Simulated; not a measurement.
A set of 12 reactions (substitution), with CCSD(T)/CBS values in kJ/mol:

```json
{"reaction": "`[SiH3]C[SiH2][TeH]` + `C#CO` → `C#COC[SiH3]` + `[SiH3][TeH]`", "ΔE": "113.9"}
{"reaction": "`OCc1ccccc1` + `Sc1ccccc1` → `c1ccc(Sc2ccccc2)cc1` + CH₃OH", "ΔE": "8.4"}
{"reaction": "`S[CH2][SbH2]` + `OBCl` → `SCOBCl` + `[SbH3]`", "ΔE": "63.4"}
{"reaction": "`C#C[SiH2]CC` + `OCF` → `CCOCF` + `C#C[SiH3]`", "ΔE": "65.0"}
{"reaction": "`[SiH3]O/C=C\\S` + H–F → `F/C=C\\S` + `O[SiH3]`", "ΔE": "17.0"}
{"reaction": "`C=[C](O)[GaH2]` + CH₃SH → `C=C(O)SC` + `[GaH3]`", "ΔE": "30.2"}
{"reaction": "`C[N](C)[GaH2]` + `[OH][GeH2][SeH]` → `C[Se][GeH2][OH]` + `C[NH][GaH2]`", "ΔE": "-21.7"}
{"reaction": "`C=C(I)NC` + `NC#CO` → `COC#CN` + `C=C(N)I`", "ΔE": "22.0"}
{"reaction": "`CCCCCCC` + `[OH][Al]([Cl])[Cl]` → `CC[O][Al]([Cl])[Cl]` + `CCCCC`", "ΔE": "47.5"}
{"reaction": "`CC1BO1` + `[CH3][Zr]([NH2])([OH])[OH]` → `C[O][Zr]([CH3])([NH2])[OH]` + `B1CO1`", "ΔE": "61.4"}
{"reaction": "`C[NH][GeH2][CH3]` + `[OH][GaH][OH]` → `C[O][GaH][OH]` + `C[NH][GeH3]`", "ΔE": "97.0"}
{"reaction": "`C=C(I)NC` + `[OH][Ga]([SH])[Br]` → `C[O][Ga]([SH])[Br]` + `C=C(N)I`", "ΔE": "32.8"}
```

Program: an electronic-structure code. Geometries: PBE0-D4/def2-TZVP. ΔE: electronic, gas phase. CBS: MP2 limit from def2 TZ/QZ plus the TZ coupled-cluster correction, frozen cores. This one scheme is used for every species. Double bonds are as drawn, so ΔE can hold a change between cis and trans. Functionals use def2-TZVPP. B3LYP here is the variant with VWN-RPA as its local correlation; programs differ in this. def2 core potentials past Kr. For Br, Ga, Ge, I, Sb, Se, Te, Zr outer-core shells are correlated without core-valence functions, which leaves a few kJ/mol of doubt a bond. Scalar relativity is left out up to krypton. Each species was taken in one conformer, which may not be the lowest.

(1) Give the mean, mean absolute and largest difference (level minus CCSD(T)/CBS, kJ/mol) for: PBE-D4, r2SCAN-D4, B3LYP-D4, ωB97M-V, PBE0, B3LYP, HF/def2-TZVPP, MP2/def2-TZVPP, SCS-MP2/def2-TZVPP, CCSD/def2-TZVPP, CCSD(T)/def2-TZVPP, MP2/def2-QZVPP, SCS-MP2/def2-QZVPP, HF/CBS(def2). (An estimate is asked.)

The largest T1 diagnostic in the set is 0.016, for `B1CO1` (customary mark 0.02).

CCSD(T)/CBS is a level of theory with its own doubt, and the functionals carry their triple-zeta basis error, so these figures describe this set and don't rank the functionals.

Results:

(1) Computed: 
| level | mean | mean absolute | largest |
| --- | --- | --- | --- |
| PBE-D4 | -4.9 | 5.3 | -11.8 |
| r2SCAN-D4 | -4.9 | 5.4 | -12.8 |
| B3LYP-D4 | -7.1 | 7.4 | -14.0 |
| ωB97M-V | -3.5 | 4.6 | -11.7 |
| PBE0 | -3.8 | 5.3 | -11.6 |
| B3LYP | -8.7 | 10.5 | -20.5 |
| HF/def2-TZVPP | -10.6 | 13.7 | -22.1 |
| MP2/def2-TZVPP | 1.5 | 3.9 | -8.0 |
| SCS-MP2/def2-TZVPP | -2.8 | 2.8 | -5.5 |
| CCSD/def2-TZVPP | -2.7 | 4.3 | -10.1 |
| CCSD(T)/def2-TZVPP | -2.5 | 3.3 | -9.0 |
| MP2/def2-QZVPP | 2.9 | 5.6 | -9.6 |
| SCS-MP2/def2-QZVPP | -1.3 | 1.8 | -4.9 |
| HF/CBS(def2) | -10.7 | 13.7 | -22.5 |

Wall-clock times of runs on species here (2 to 23 atoms): PBE0-D4/def2-TZVPP single point (46 runs), 0.15 to 8.5 s each on 2 to 4 threads, plus one NVIDIA H100 GPU for 7 of the runs; B3LYP-D4/def2-TZVPP single point (46 runs), 0.25 to 13 s each on 2 to 4 threads, plus one NVIDIA H100 GPU for 7 of the runs; B97M-V/def2-TZVPP single point (38 runs), 0.45 to 75 s each on 2 to 4 threads, plus one NVIDIA H100 GPU for 6 of the runs; MP2/def2-QZVPP single point (36 runs), 3.7 to 64 s each on 2 to 4 threads, plus one NVIDIA H100 GPU for 8 of the runs; CCSD(T)/def2-QZVPP single point (8 runs), 0.75 s to 4.8 min each on 2 to 4 threads, plus one NVIDIA H100 GPU for one of the runs; PBE0-D4/def2-TZVP vibrational analysis (36 runs), 1.2 s to 9 min each on 2 to 4 threads, plus one NVIDIA H100 GPU for 6 of the runs. They ran on various AMD EPYC, Arm Neoverse and Intel Xeon processors (where recorded). Some hosts and some GPUs were shared, and the program was a development build.
